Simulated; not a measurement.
Born–Oppenheimer molecular dynamics of C2H3F2N3 (10 atoms, charge 0, multiplicity 1). It starts from a relaxed structure.

Theory: UKS B3LYP-D4/STO-3G.

```json
{
 "ensemble": "NVE (velocity Verlet)",
 "time step": "1 fs",
 "steps asked": "165",
 "starting velocities drawn for": "3000 K",
 "seed": "842197"
}
```

First frame:

```xyz
10
Properties=species:S:1:pos:R:3
N 0.176 -3.181 -0.431
C 0.193 -2.072 0.033
N 0.335 -0.775 0.558
C -0.163 0.356 -0.369
N -0.080 1.607 0.493
F -1.484 0.174 -0.775
F 0.647 0.357 -1.507
H -0.136 -0.681 1.499
H 0.958 1.760 0.648
H -0.363 2.405 -0.145
```

(1) What does the run give?

(2) What happens to the structure?

(3) How do temperature and energy run in time?

## Answers

(1) All steps were run.

```json
{
  "steps done": "165",
  "time covered": "165 fs",
  "mean temperature over the second half": "1487 K",
  "spread of the potential energy over the second half": "31.1 meV per atom",
  "mean potential energy of the second half above the start": "160.4 meV per atom"
}
```

The conserved energy wandered by up to 7.5 meV per atom (net 5.6 meV per atom), which is poor conservation. Over the second half the temperature averaged 0.50 of the 3000 K drawn at the start: a run that starts near a minimum puts about half its kinetic energy into the potential. A run of 0.17 ps of so small a system gives no equilibrium averages. Limits of this set-up: minimal basis.

(2) The same pairs are bonded in the first frame and the last. Pairs count as bonded within 1.25 times the sum of covalent radii (0.12 Å more for H–H). Another seed would give other details.

(3) 
```json
{"time (fs)": "0", "T (K)": "3000", "potential energy less start (eV)": "0.000", "conserved less start (meV/atom)": "0.00"}
{"time (fs)": "13", "T (K)": "1706", "potential energy less start (eV)": "1.353", "conserved less start (meV/atom)": "1.51"}
{"time (fs)": "26", "T (K)": "1485", "potential energy less start (eV)": "1.616", "conserved less start (meV/atom)": "4.99"}
{"time (fs)": "39", "T (K)": "1883", "potential energy less start (eV)": "1.198", "conserved less start (meV/atom)": "4.26"}
{"time (fs)": "52", "T (K)": "1364", "potential energy less start (eV)": "1.741", "conserved less start (meV/atom)": "4.94"}
{"time (fs)": "65", "T (K)": "1512", "potential energy less start (eV)": "1.575", "conserved less start (meV/atom)": "3.65"}
{"time (fs)": "78", "T (K)": "1412", "potential energy less start (eV)": "1.676", "conserved less start (meV/atom)": "3.41"}
{"time (fs)": "91", "T (K)": "1191", "potential energy less start (eV)": "1.922", "conserved less start (meV/atom)": "5.15"}
{"time (fs)": "104", "T (K)": "1205", "potential energy less start (eV)": "1.916", "conserved less start (meV/atom)": "6.04"}
{"time (fs)": "117", "T (K)": "1521", "potential energy less start (eV)": "1.578", "conserved less start (meV/atom)": "4.88"}
{"time (fs)": "130", "T (K)": "1319", "potential energy less start (eV)": "1.768", "conserved less start (meV/atom)": "2.97"}
{"time (fs)": "143", "T (K)": "1478", "potential energy less start (eV)": "1.599", "conserved less start (meV/atom)": "2.52"}
{"time (fs)": "156", "T (K)": "1356", "potential energy less start (eV)": "1.758", "conserved less start (meV/atom)": "5.82"}
```

Time of the run: 10 min on 1 thread of Arm Neoverse V2, with other jobs on the host, peak memory 0.14 GiB.
